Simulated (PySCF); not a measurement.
H4O3Si. Atoms are numbered in the order given.

```xyz
8

Si    -0.0333     0.3315    -0.0942
O     -1.2167    -0.6402    -0.7128
O     -0.1984     0.3945     1.5452
O      1.3822    -0.3653    -0.6089
H     -0.1162     1.7434    -0.5325
H     -0.9511    -1.1767    -1.4656
H     -0.3984    -0.4412     1.9787
H      2.1951     0.1221    -0.4496
```
Charge 0, spin multiplicity 1.

The structure is a stationary point at PBE0-D3(BJ)/def2-SVP. The values are those of a single conformer.

Computed with B3LYP/def2-TZVPD in PySCF.

Mulliken values depend strongly on the basis, most of all with diffuse functions as here. ESP charges are fitted to the potential on shells at 1.4 to 2.0 van der Waals radii. Atomic charges (e):

```tsv
atom	ESP fit	IAO	Mulliken	meta-Löwdin
Si1	0.93	1.51	0.58	…
O2	-0.69	-0.82	-0.46	…
O3	-0.69	-0.81	-0.45	…
O4	-0.73	-0.82	-0.46	…
H5	-0.12	-0.19	-0.09	…
H6	0.44	0.38	0.30	…
H7	0.44	0.37	0.29	…
H8	0.43	0.38	0.28	…
```

### Question
What belongs in the gaps? (Estimate from the structure and the level; the computed values follow.)

### Answer

- Si1, meta-Löwdin: 1.39
- O2, meta-Löwdin: -0.76
- O3, meta-Löwdin: -0.76
- O4, meta-Löwdin: -0.77
- H5, meta-Löwdin: -0.16
- H6, meta-Löwdin: 0.36
- H7, meta-Löwdin: 0.35
- H8, meta-Löwdin: 0.35
